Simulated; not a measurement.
**Molecular dynamics of BClFH₂N**

The input (input.yaml):

```yaml
crystal:
  periodic: [false, false, false]
  atoms:
    - { symbol: B, position_ang: [-0.051524, -0.03782, -0.061276] }
    - { symbol: F, position_ang: [-0.00199, -0.435254, 1.202379] }
    - { symbol: Cl, position_ang: [1.453261, 0.435205, -0.847759] }
    - { symbol: "N", position_ang: [-1.260822, 0.003083, -0.74416] }
    - { symbol: H, position_ang: [-2.139262, -0.269009, -0.297704] }
    - { symbol: H, position_ang: [-1.333763, 0.303795, -1.71648] }
basis:
  gaussian: { orbitals: def2-SVP }
hamiltonian:
  xc: lda
md:
  timestep: 0.5
  n_steps: 250
  ensemble: nvt_langevin
  temperature: 300.0
  initial_velocities: maxwell_boltzmann
  seed: 247404
  friction: 0.001
```

Run as:

```bash
$ dft run input.yaml --threads 1 --pin off --max-ram 2048MiB --backend cpu --events-out ev --progress --plain --runs-dir out
```

It starts from a relaxed structure.

Output, in part (one step line in 3, the closing report, with atoms numbered from 0):

```
md step     0: t =     0.00 fs  T =   250.0 K  F+E_penalty+E_count = -17357.29229166 eV  E_kin = 0.193890 eV  (25 SCF iters)
md step     3: t =     1.50 fs  T =   226.9 K  F+E_penalty+E_count = -17357.28058332 eV  E_kin = 0.176005 eV  (28 SCF iters)
md step     6: t =     3.00 fs  T =   204.0 K  F+E_penalty+E_count = -17357.26121381 eV  E_kin = 0.158200 eV  (27 SCF iters)
md step     9: t =     4.50 fs  T =   174.9 K  F+E_penalty+E_count = -17357.24080122 eV  E_kin = 0.135659 eV  (28 SCF iters)
md step    12: t =     6.00 fs  T =   154.3 K  F+E_penalty+E_count = -17357.21762254 eV  E_kin = 0.119655 eV  (28 SCF iters)
md step    15: t =     7.50 fs  T =   148.5 K  F+E_penalty+E_count = -17357.20936786 eV  E_kin = 0.115155 eV  (28 SCF iters)
md step    18: t =     9.00 fs  T =   164.3 K  F+E_penalty+E_count = -17357.21090447 eV  E_kin = 0.127423 eV  (26 SCF iters)
md step    21: t =    10.50 fs  T =   146.8 K  F+E_penalty+E_count = -17357.20170089 eV  E_kin = 0.113825 eV  (28 SCF iters)
md step    24: t =    12.00 fs  T =   137.5 K  F+E_penalty+E_count = -17357.18982271 eV  E_kin = 0.106677 eV  (28 SCF iters)
md step    27: t =    13.50 fs  T =   109.7 K  F+E_penalty+E_count = -17357.17638093 eV  E_kin = 0.085066 eV  (28 SCF iters)
md step    30: t =    15.00 fs  T =    80.5 K  F+E_penalty+E_count = -17357.15689941 eV  E_kin = 0.062396 eV  (28 SCF iters)
md step    33: t =    16.50 fs  T =    72.2 K  F+E_penalty+E_count = -17357.14980753 eV  E_kin = 0.055988 eV  (21 SCF iters)
md step    36: t =    18.00 fs  T =    91.6 K  F+E_penalty+E_count = -17357.16264798 eV  E_kin = 0.071019 eV  (29 SCF iters)
md step    39: t =    19.50 fs  T =   112.4 K  F+E_penalty+E_count = -17357.17957044 eV  E_kin = 0.087136 eV  (28 SCF iters)
md step    42: t =    21.00 fs  T =   141.2 K  F+E_penalty+E_count = -17357.20092884 eV  E_kin = 0.109472 eV  (28 SCF iters)
md step    45: t =    22.50 fs  T =   174.4 K  F+E_penalty+E_count = -17357.22719735 eV  E_kin = 0.135294 eV  (28 SCF iters)
md step    48: t =    24.00 fs  T =   186.3 K  F+E_penalty+E_count = -17357.23913504 eV  E_kin = 0.144516 eV  (28 SCF iters)
md step    51: t =    25.50 fs  T =   186.6 K  F+E_penalty+E_count = -17357.24132280 eV  E_kin = 0.144724 eV  (28 SCF iters)
md step    54: t =    27.00 fs  T =   207.2 K  F+E_penalty+E_count = -17357.24839895 eV  E_kin = 0.160686 eV  (28 SCF iters)
md step    57: t =    28.50 fs  T =   216.1 K  F+E_penalty+E_count = -17357.24992468 eV  E_kin = 0.167571 eV  (26 SCF iters)
md step    60: t =    30.00 fs  T =   215.6 K  F+E_penalty+E_count = -17357.24746663 eV  E_kin = 0.167229 eV  (27 SCF iters)
md step    63: t =    31.50 fs  T =   224.6 K  F+E_penalty+E_count = -17357.25537670 eV  E_kin = 0.174181 eV  (28 SCF iters)
md step    66: t =    33.00 fs  T =   229.6 K  F+E_penalty+E_count = -17357.25657476 eV  E_kin = 0.178060 eV  (28 SCF iters)
md step    69: t =    34.50 fs  T =   216.1 K  F+E_penalty+E_count = -17357.24620385 eV  E_kin = 0.167616 eV  (29 SCF iters)
md step    72: t =    36.00 fs  T =   192.8 K  F+E_penalty+E_count = -17357.23483577 eV  E_kin = 0.149543 eV  (28 SCF iters)
md step    75: t =    37.50 fs  T =   176.5 K  F+E_penalty+E_count = -17357.22337390 eV  E_kin = 0.136858 eV  (28 SCF iters)
md step    78: t =    39.00 fs  T =   151.9 K  F+E_penalty+E_count = -17357.20503853 eV  E_kin = 0.117808 eV  (28 SCF iters)
md step    81: t =    40.50 fs  T =   138.5 K  F+E_penalty+E_count = -17357.19454760 eV  E_kin = 0.107410 eV  (27 SCF iters)
md step    84: t =    42.00 fs  T =   134.1 K  F+E_penalty+E_count = -17357.19487537 eV  E_kin = 0.104031 eV  (28 SCF iters)
md step    87: t =    43.50 fs  T =   132.8 K  F+E_penalty+E_count = -17357.18975582 eV  E_kin = 0.102984 eV  (28 SCF iters)
md step    90: t =    45.00 fs  T =   128.1 K  F+E_penalty+E_count = -17357.19135946 eV  E_kin = 0.099350 eV  (28 SCF iters)
md step    93: t =    46.50 fs  T =   131.9 K  F+E_penalty+E_count = -17357.19868377 eV  E_kin = 0.102312 eV  (28 SCF iters)
md step    96: t =    48.00 fs  T =   143.1 K  F+E_penalty+E_count = -17357.19717301 eV  E_kin = 0.110945 eV  (29 SCF iters)
md step    99: t =    49.50 fs  T =   135.0 K  F+E_penalty+E_count = -17357.19586992 eV  E_kin = 0.104665 eV  (29 SCF iters)
md step   102: t =    51.00 fs  T =   135.0 K  F+E_penalty+E_count = -17357.20021252 eV  E_kin = 0.104675 eV  (28 SCF iters)
md step   105: t =    52.50 fs  T =   137.1 K  F+E_penalty+E_count = -17357.20071073 eV  E_kin = 0.106334 eV  (28 SCF iters)
md step   108: t =    54.00 fs  T =   139.3 K  F+E_penalty+E_count = -17357.20679008 eV  E_kin = 0.108043 eV  (28 SCF iters)
md step   111: t =    55.50 fs  T =   152.9 K  F+E_penalty+E_count = -17357.22007071 eV  E_kin = 0.118584 eV  (28 SCF iters)
md step   114: t =    57.00 fs  T =   168.3 K  F+E_penalty+E_count = -17357.22732962 eV  E_kin = 0.130519 eV  (26 SCF iters)
md step   117: t =    58.50 fs  T =   166.3 K  F+E_penalty+E_count = -17357.23121464 eV  E_kin = 0.128970 eV  (28 SCF iters)
md step   120: t =    60.00 fs  T =   163.9 K  F+E_penalty+E_count = -17357.24014348 eV  E_kin = 0.127082 eV  (29 SCF iters)
md step   123: t =    61.50 fs  T =   166.9 K  F+E_penalty+E_count = -17357.24124555 eV  E_kin = 0.129450 eV  (29 SCF iters)
md step   126: t =    63.00 fs  T =   160.9 K  F+E_penalty+E_count = -17357.24110407 eV  E_kin = 0.124778 eV  (29 SCF iters)
md step   129: t =    64.50 fs  T =   172.2 K  F+E_penalty+E_count = -17357.24794789 eV  E_kin = 0.133521 eV  (27 SCF iters)
md step   132: t =    66.00 fs  T =   184.8 K  F+E_penalty+E_count = -17357.24925829 eV  E_kin = 0.143329 eV  (28 SCF iters)
md step   135: t =    67.50 fs  T =   193.8 K  F+E_penalty+E_count = -17357.24976455 eV  E_kin = 0.150342 eV  (28 SCF iters)
md step   138: t =    69.00 fs  T =   202.3 K  F+E_penalty+E_count = -17357.25470716 eV  E_kin = 0.156930 eV  (28 SCF iters)
md step   141: t =    70.50 fs  T =   199.7 K  F+E_penalty+E_count = -17357.24887851 eV  E_kin = 0.154897 eV  (28 SCF iters)
md step   144: t =    72.00 fs  T =   187.1 K  F+E_penalty+E_count = -17357.23529689 eV  E_kin = 0.145084 eV  (28 SCF iters)
md step   147: t =    73.50 fs  T =   169.3 K  F+E_penalty+E_count = -17357.22225873 eV  E_kin = 0.131296 eV  (28 SCF iters)
md step   150: t =    75.00 fs  T =   139.3 K  F+E_penalty+E_count = -17357.20501896 eV  E_kin = 0.108036 eV  (28 SCF iters)
md step   153: t =    76.50 fs  T =   125.3 K  F+E_penalty+E_count = -17357.18949101 eV  E_kin = 0.097191 eV  (26 SCF iters)
md step   156: t =    78.00 fs  T =   130.8 K  F+E_penalty+E_count = -17357.18626211 eV  E_kin = 0.101424 eV  (28 SCF iters)
md step   159: t =    79.50 fs  T =   132.2 K  F+E_penalty+E_count = -17357.18514545 eV  E_kin = 0.102530 eV  (28 SCF iters)
md step   162: t =    81.00 fs  T =   128.6 K  F+E_penalty+E_count = -17357.18722219 eV  E_kin = 0.099725 eV  (28 SCF iters)
md step   165: t =    82.50 fs  T =   133.2 K  F+E_penalty+E_count = -17357.19478169 eV  E_kin = 0.103342 eV  (28 SCF iters)
md step   168: t =    84.00 fs  T =   129.9 K  F+E_penalty+E_count = -17357.19566676 eV  E_kin = 0.100726 eV  (28 SCF iters)
md step   171: t =    85.50 fs  T =   122.7 K  F+E_penalty+E_count = -17357.19433271 eV  E_kin = 0.095142 eV  (28 SCF iters)
md step   174: t =    87.00 fs  T =   135.4 K  F+E_penalty+E_count = -17357.19962612 eV  E_kin = 0.105006 eV  (28 SCF iters)
md step   177: t =    88.50 fs  T =   138.0 K  F+E_penalty+E_count = -17357.20292882 eV  E_kin = 0.107037 eV  (28 SCF iters)
md step   180: t =    90.00 fs  T =   146.2 K  F+E_penalty+E_count = -17357.20793195 eV  E_kin = 0.113365 eV  (28 SCF iters)
md step   183: t =    91.50 fs  T =   170.6 K  F+E_penalty+E_count = -17357.22452369 eV  E_kin = 0.132296 eV  (28 SCF iters)
md step   186: t =    93.00 fs  T =   196.6 K  F+E_penalty+E_count = -17357.23551509 eV  E_kin = 0.152509 eV  (28 SCF iters)
md step   189: t =    94.50 fs  T =   208.7 K  F+E_penalty+E_count = -17357.24570555 eV  E_kin = 0.161846 eV  (28 SCF iters)
md step   192: t =    96.00 fs  T =   225.4 K  F+E_penalty+E_count = -17357.26168382 eV  E_kin = 0.174828 eV  (28 SCF iters)
md step   195: t =    97.50 fs  T =   231.4 K  F+E_penalty+E_count = -17357.26260360 eV  E_kin = 0.179486 eV  (28 SCF iters)
md step   198: t =    99.00 fs  T =   220.0 K  F+E_penalty+E_count = -17357.25383637 eV  E_kin = 0.170660 eV  (27 SCF iters)
md step   201: t =   100.50 fs  T =   217.3 K  F+E_penalty+E_count = -17357.24752895 eV  E_kin = 0.168560 eV  (27 SCF iters)
md step   204: t =   102.00 fs  T =   188.0 K  F+E_penalty+E_count = -17357.23286452 eV  E_kin = 0.145843 eV  (27 SCF iters)
md step   207: t =   103.50 fs  T =   165.6 K  F+E_penalty+E_count = -17357.21933461 eV  E_kin = 0.128448 eV  (28 SCF iters)
md step   210: t =   105.00 fs  T =   163.4 K  F+E_penalty+E_count = -17357.22162404 eV  E_kin = 0.126740 eV  (27 SCF iters)
md step   213: t =   106.50 fs  T =   151.3 K  F+E_penalty+E_count = -17357.21577717 eV  E_kin = 0.117333 eV  (28 SCF iters)
md step   216: t =   108.00 fs  T =   128.1 K  F+E_penalty+E_count = -17357.20337252 eV  E_kin = 0.099320 eV  (28 SCF iters)
md step   219: t =   109.50 fs  T =   125.0 K  F+E_penalty+E_count = -17357.19823208 eV  E_kin = 0.096970 eV  (28 SCF iters)
md step   222: t =   111.00 fs  T =   118.9 K  F+E_penalty+E_count = -17357.18854679 eV  E_kin = 0.092197 eV  (28 SCF iters)
md step   225: t =   112.50 fs  T =   112.8 K  F+E_penalty+E_count = -17357.18063019 eV  E_kin = 0.087517 eV  (28 SCF iters)
md step   228: t =   114.00 fs  T =   121.2 K  F+E_penalty+E_count = -17357.19064532 eV  E_kin = 0.093999 eV  (28 SCF iters)
md step   231: t =   115.50 fs  T =   135.5 K  F+E_penalty+E_count = -17357.20259573 eV  E_kin = 0.105094 eV  (28 SCF iters)
md step   234: t =   117.00 fs  T =   157.9 K  F+E_penalty+E_count = -17357.21050775 eV  E_kin = 0.122450 eV  (28 SCF iters)
md step   237: t =   118.50 fs  T =   182.0 K  F+E_penalty+E_count = -17357.23156689 eV  E_kin = 0.141149 eV  (28 SCF iters)
md step   240: t =   120.00 fs  T =   192.1 K  F+E_penalty+E_count = -17357.24098555 eV  E_kin = 0.149021 eV  (28 SCF iters)
md step   243: t =   121.50 fs  T =   184.2 K  F+E_penalty+E_count = -17357.23607845 eV  E_kin = 0.142890 eV  (28 SCF iters)
md step   246: t =   123.00 fs  T =   183.0 K  F+E_penalty+E_count = -17357.24468738 eV  E_kin = 0.141890 eV  (28 SCF iters)
md step   249: t =   124.50 fs  T =   181.9 K  F+E_penalty+E_count = -17357.24714683 eV  E_kin = 0.141074 eV  (26 SCF iters)
md step   250: t =   125.00 fs  T =   171.8 K  F+E_penalty+E_count = -17357.24325780 eV  E_kin = 0.133271 eV  (26 SCF iters)
Total energy: -17357.24328338 eV, -637.8669255021 hartree
Atom 0 at    -0.087332    -0.169525    -0.108996 Å, force    -0.444433     0.188730    -1.240865 eV/Å
Atom 1 at    -0.349205    -0.245015     1.174914 Å, force     0.001982    -0.173443     0.483876 eV/Å
Atom 2 at     1.401641     0.588705    -0.652717 Å, force     0.205735    -0.027517     0.086816 eV/Å
Atom 3 at    -1.028690    -0.602527    -1.061381 Å, force     0.079035     0.031038     1.496790 eV/Å
Atom 4 at    -1.946401    -0.889811    -0.712266 Å, force    -0.053726    -0.119447    -0.103966 eV/Å
Atom 5 at    -0.988200    -0.423497    -2.048330 Å, force     0.211408     0.100637    -0.722651 eV/Å
Dipole moment:    -0.438929    -0.133724    -0.341114 e Å
```

The run went to its last step. The mean temperature of the second half is 45 % below the set value. A run of 0.12 ps of so small a system gives no equilibrium averages.

The same pairs are bonded in the first frame and the last. Pairs count as bonded within 1.25 times the sum of covalent radii (0.12 Å more for H–H).

Last frame:

```xyz
6
Properties=species:S:1:pos:R:3
B -0.087 -0.170 -0.109
F -0.349 -0.245 1.175
Cl 1.402 0.589 -0.653
N -1.029 -0.603 -1.061
H -1.946 -0.890 -0.712
H -0.988 -0.423 -2.048
```

Time of the run: 3.4 min on 1 thread of Arm Neoverse V2, on a shared host, peak memory 0.11 GiB.
